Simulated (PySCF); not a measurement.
## AlH2NH2 + In(CH3)2NH2 → In(CH3)2NHAlH2 + ammonia

Reaction: AlH2NH2 + In(CH3)2NH2 → In(CH3)2NHAlH2 + ammonia. Separate species in the gas phase, each in one low structure relaxed by PBE0-D3(BJ)/def2-SVP, with no frequency check at that level.

```tsv
species	role	SMILES	charge	multiplicity
AlH2NH2	reactant	[NH2][AlH2]	0	1
In(CH3)2NH2	reactant	[CH3][In]([CH3])[NH2]	0	1
In(CH3)2NHAlH2	product	[CH3][In]([CH3])[NH][AlH2]	0	1
ammonia	product	N	0	1
```

Electronic reaction energies: revPBE-D3(BJ)/def2-SVPD -2.4 kcal/mol (PySCF).

Problem. What does PBE0-D3(BJ)/def2-SVPD give?

Solution. -2.1 kcal/mol.

Atoms past Kr carry effective core potentials.

Of two timed runs behind this (inputs of 14 atoms), the shorter took 15 s of wall time and the longer 28 s, on one thread of Intel Xeon 6975P-C. The hosts were shared with other jobs.
